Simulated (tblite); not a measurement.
Species: C₅H₉F₂S (charge -1).
Cartesian coordinates in Å at the GFN2-xTB level; atoms count from 1:
```
atom  x, y, z in Å
C1     1.5406   -1.0182   -0.1932
C2     0.8215    0.1498   -0.8619
C3    -0.4888    0.5901   -0.1999
C4    -0.2761    1.0993    1.2275
S5    -1.2487    1.9092   -1.1998
C6    -1.5199   -0.5309   -0.1674
F7    -1.5012   -1.3264   -1.2678
F8    -1.3477   -1.4286    0.8776
H9     2.4593   -1.2475   -0.7344
H10    1.8020   -0.7808    0.8362
H11    0.9149   -1.9075   -0.1935
H12    1.4755    1.0256   -0.8865
H13    0.5907   -0.1121   -1.8977
H14   -1.2201    1.4767    1.6180
H15    0.4346    1.9226    1.2039
H16    0.0925    0.3173    1.8935
H17   -2.5361   -0.1264   -0.0646
```

The geometry is computed with GFN2-xTB (gas phase).

Masses are those of the commonest isotopes; rigid-rotor values at the optimised geometry. The values belong to one conformer with, in the numbering `[CH3:1][CH2:2][C@@:3]([CH3:4])([S-:5])[CH:6]([F:7])[F:8]`, C1–C2–C3–C4 63°, C2–C3–C6–F7 -36°.

Task: Give the principal moments of inertia and the rotational constants in GHz.

Result: Ia = 261.36, Ib = 353.88, Ic = 408.50 u·Å²; 505379 MHz·u·Å²/I gives 1934, 1428 and 1237 MHz, that is A = 1.9336, B = 1.4281, C = 1.2371 GHz.

Task: Classify the top.

Result: An asymmetric top. Ray's parameter κ = (2B − A − C)/(A − C) = -0.452; −1 is the prolate and +1 the oblate limit.

Task: Is it planar, by Δ = Ic − Ia − Ib?

Result: Not planar: Δ = Ic − Ia − Ib = -206.74 u·Å². For a rigid frame Δ = −2 Σ m c², so Σ m c² = 103.37 u·Å² lies off the ab plane: 18.98 from hydrogen and 84.39 from heavier atoms. The atom farthest from that plane is 2.32 Å away.

Task: List the rotational levels J(Ka,Kc) to J = 4 (MHz).

Result: Above 0(0,0):
J = 1: 1(0,1) 2665, 1(1,1) 3171, 1(1,0) 3362
J = 2: 2(0,2) 7951, 2(1,2) 8310, 2(1,1) 8883, 2(2,1) 10400, 2(2,0) 10444
J = 3: 3(0,3) 15782, 3(1,3) 15994, 3(1,2) 17134, 3(2,2) 18396, 3(2,1) 18605, 3(3,1) 21426, 3(3,0) 21433
J = 4: 4(0,4) 26094, 4(1,4) 26201, 4(1,3) 28065, 4(2,3) 29021, 4(2,2) 29579, 4(3,2) 32160, 4(3,1) 32205, 4(4,1) 36304, 4(4,0) 36305
The levels of one J sum to (2J + 1)J(J + 1)(A + B + C)/3.

Task: Estimate the classical rotational partition function at 10 K, 50 K and 298.15 K.

Result: Point group C1, symmetry number σ = 1; q = (√π/σ)·√((kT/h)³/(ABC)), k/h = 20836.6 MHz/K: 2880 at 10 K, 32200 at 50 K, 470000 at 298.15 K.

Its GFN2-xTB frequencies are all real (lowest 68 cm⁻¹). Zero-point vibration and centrifugal distortion are left out.

Run on one thread of an Arm Neoverse V1, on a shared host. That covers the optimisation of the geometry.
